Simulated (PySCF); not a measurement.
Spectrum to structure. Method used: TDDFT CAM-B3LYP/def2-SVPD, vertical, gas phase, core orbitals frozen in the response in PySCF. Geometries: GFN2-xTB, one conformer each.

```tsv
state	ν̃ (cm⁻¹)	f	main configurations (H = HOMO, L = LUMO)
S1	37320	0.0074	H-2→L (60%), H→L (21%), H-1→L (17%)
S2	39690	0.039	H→L (77%), H-2→L (18%)
S3	41810	0.185	H-1→L (76%), H-2→L (20%)
S4	51220	0.0064	H-1→L+1 (26%), H-1→L+2 (21%), H→L+1 (18%)
S5	52930	0.051	H→L+3 (36%), H→L+1 (36%), H-1→L+1 (13%)
S6	53300	0.0024	H-4→L (35%), H-3→L (30%), H-5→L (13%)
S7	53990	0.068	H→L+2 (26%), H→L+4 (19%), H→L+1 (17%)
S8	55060	0.069	H→L+4 (53%), H→L+2 (17%)
```

Triplets computed (Tamm–Dancoff): 2.66, 3.79, 4.71 eV.

Task: Which structure fits? All have the formula C5H12P2.
A. `P(=C\C)/CP(C)C`
B. `CP1CCPCC1`
C. `C=CP(P)CCC`
D. `[H]/P=P/C(C)(C)CC`

Result: A. Its S1 lies at 4.63 eV; the nearest of the others has S1 at 5.36 eV. S1 is HOMO-2→LUMO (60%), HOMO→LUMO (21%), HOMO-1→LUMO (17%). Löwdin shares by element: HOMO phosphorus 58%, carbon 18% or more (atoms not listed hold the other 24%); LUMO carbon 43% or more, phosphorus 40% or more (atoms not listed hold the other 17%). At the same level the other candidates give, for their lowest levels:
- `[H]/P=P/C(C)(C)CC`: 3.15 eV (f 0.000); 4.50 eV (f 0.129); 4.79 eV (f 0.001); 5.77 eV (f 0.006); 6.51 eV (f 0.004); T1 2.20 eV; HOMO -8.14, LUMO -1.34 eV
- `C=CP(P)CCC`: 5.36 eV (f 0.143); 5.71 eV (f 0.156); 6.04 eV (f 0.014); 6.12 eV (f 0.027); 6.39 eV (f 0.010); T1 4.07 eV; HOMO -7.45, LUMO 0.86 eV
- `CP1CCPCC1`: 6.45 eV (f 0.146); 6.47 eV (f 0.006); 6.47 eV (f 0.001); 6.71 eV (f 0.001); 6.72 eV (f 0.146); T1 5.41 eV; HOMO -7.84, LUMO 1.34 eV

The values belong to the conformer `[CH3:1]/[CH:2]=[P:3]/[CH2:4][P:5]([CH3:6])[CH3:7]`: C2–P3–C4–P5 60°, P3–C4–P5–C6 171°.

Run times: 4 timed runs behind this (TDDFT CAM-B3LYP/def2-SVPD; inputs of 19 atoms) took 53 s to 2.5 min of wall time each, on one thread of various Arm Neoverse and Intel Xeon processors (where recorded). Some hosts were shared with other jobs, which can slow a run.
